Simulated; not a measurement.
C2H8B4⁺, that is nido-2,3-C2B4H8 with one electron fewer, relaxed as a doublet with UKS r2SCAN-D4/def2-SVP, starting from the r2SCAN-D4/def2-SVP geometry of the neutral singlet. Force threshold 0.02 eV/Å.

The relaxation made no stability test and no search for a lower SCF solution.

Start:

```xyz
14

C    -0.568   -1.049    0.785
B    -0.517    0.407    1.243
B     0.165   -0.059   -1.396
B     0.034    1.283   -0.218
B     0.846   -0.180    0.251
C    -0.217   -1.289   -0.575
H    -0.550   -1.884    1.494
H    -0.534    0.843    2.359
H     0.713   -0.008   -2.461
H     0.424    2.411   -0.316
H     1.980   -0.375    0.579
H     0.064   -2.304   -0.880
H    -1.145    1.256    0.437
H    -0.695    0.949   -1.303
```

```
        step  energy (eV)  largest force component (eV/Å)  SCF passes
           1   -4893.5209                           2.053          19
           2   -4893.7613                           0.856          21
           3   -4893.8004                           0.191          23
           4   -4893.8048                           0.070          23
           5   -4893.8056                           0.021          16
6 (rejected)   -4893.8056                           0.013          15
           7   -4893.8057                           0.003          14
```

Force components are those of the run's own axes.

End:

```xyz
14

C    -0.505   -1.101    0.786
B    -0.516    0.417    1.255
B     0.173   -0.053   -1.408
B    -0.014    1.304   -0.234
B     0.877   -0.190    0.260
C    -0.164   -1.334   -0.529
H    -0.639   -1.895    1.533
H    -0.522    0.832    2.371
H     0.728   -0.021   -2.461
H     0.388    2.422   -0.327
H     2.014   -0.336    0.580
H     0.004   -2.333   -0.951
H    -1.144    1.303    0.461
H    -0.679    0.985   -1.337
```

By distances, no bond broke or formed. The bond that changes most is B4–B5, from 1.74 to 1.81 Å (atoms count from 1).

The force fell under the threshold at step 6, but the optimiser went on. No frequencies were taken in this run, so the end may be a saddle point.

Hardware: 4 threads of Arm Neoverse V1 on a shared host. Wall time 18 s.
